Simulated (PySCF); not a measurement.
Computed with PBE-D3(BJ)/def2-TZVP // BP86-D3(BJ)/def2-SVP in PySCF. All species are isolated molecules in the gas phase. One relaxed conformer stands for a flexible species; it need not be the lowest. 

Reference species: [Mo(NH2)6] (neutral, multiplicity 1).

The charge on the central atom (Mulliken) is 1.64 e, the HOMO–LUMO gap is 2.46 eV and the coordination number is 6. The HOMO is -4.91 eV.

Changed species: [Mo(NH2)5(CH3)] (1 of 6 NH2 replaced by CH3; the reference has 0 of 6 NH2 replaced by CH3).

Task: What does the change do to the charge on the central atom (Mulliken), HOMO–LUMO gap, coordination number and HOMO?

Result: the charge on the central atom (Mulliken) falls by 0.13 e, to 1.51 e; the HOMO–LUMO gap rises by 0.02 eV, to 2.48 eV; the coordination number stays essentially unchanged; the HOMO falls by 0.03 eV, to -4.94 eV.
